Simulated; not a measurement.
Reactions of `B[Te][SiH2]N`.

Computed with an electronic-structure code on PBE0-D4/def2-TZVP structures; ΔE is electronic, products minus reactants. CCSD(T)/CBS adds triple-zeta CCSD(T) − MP2 to the extrapolated MP2 energy (def2 sets, frozen cores). This one scheme is used for every species. DFT in def2-TZVPP. Elements past krypton have def2 core potentials. For I, In, Te outer-core shells are correlated without core-valence functions, which leaves a few kJ/mol of doubt a bond. Each species was taken in one conformer, which may not be the lowest. Close contacts that the SMILES don't draw, and that count in the energies: In···N 2.39 Å in `N[SiH2][NH][InH2]`.

| reaction | PBE-D4 (kJ/mol) | MP2/CBS(def2) (kJ/mol) | B2PLYP (kJ/mol) | CCSD(T)/CBS(def2) (kJ/mol) |
| --- | --- | --- | --- | --- |
| `B[Te][SiH2]N` + `BNC` → `BN(C)[SiH2]N` + `B[TeH]` | 24 | 18 | 11 | 12 |
| `B[Te][SiH2]N` + `C[NH][InH2]` → `N[SiH2][NH][InH2]` + `B[Te]C` | -68 | -98 | -82 | -97 |
| `B[Te][SiH2]N` + HI → `N[SiH2]I` + `B[TeH]` | -34 | -39 | -40 | -39 |
| `B[Te][SiH2]N` + `N[SiH](O)F` → `N[SiH2]O[SiH](N)F` + `B[TeH]` | -50 | -59 | -71 | -67 |
| `B[Te][SiH2]N` + `N[Si](O)(F)F` → `N[SiH2]O[Si](N)(F)F` + `B[TeH]` | -52 | -60 | -72 | -68 |
| `B[Te][SiH2]N` + `CBCl` → `BB(C)Cl` + `N[SiH2][TeH]` | 86 | 98 | 87 | 89 |
| `B[Te][SiH2]N` + `C=CS` → `BSC=C` + `N[SiH2][TeH]` | -36 | -33 | -38 | -34 |
| `B[Te][SiH2]N` + `CCN` → `NC[SiH2]N` + `B[Te]C` | 68 | 66 | 64 | 63 |
| `B[Te][SiH2]N` + `C[SiH](F)[SiH3]` → `N[SiH2][SiH](F)[SiH3]` + `B[Te]C` | 98 | 118 | 108 | 107 |
| `B[Te][SiH2]N` + `C[SiH](N)Cl` → `BN[SiH](C)Cl` + `N[SiH2][TeH]` | -56 | -55 | -64 | -60 |

Largest T1 diagnostic: 0.016, for `C[NH][InH2]`.

Wall-clock times of runs on species here (2 to 14 atoms): PBE-D4/def2-TZVPP single point (24 runs), 0.4 to 7 s each on 2 to 4 threads, plus one NVIDIA H100 GPU for 2 of the runs; PBE0-D4/def2-TZVP vibrational analysis (18 runs), 3.6 s to 4.5 min each on 2 to 4 threads, plus one NVIDIA H100 GPU for one of the runs. They ran on various AMD EPYC, Arm Neoverse and Intel Xeon processors (where recorded). Some hosts and some GPUs were shared with other jobs. The program was a development build.
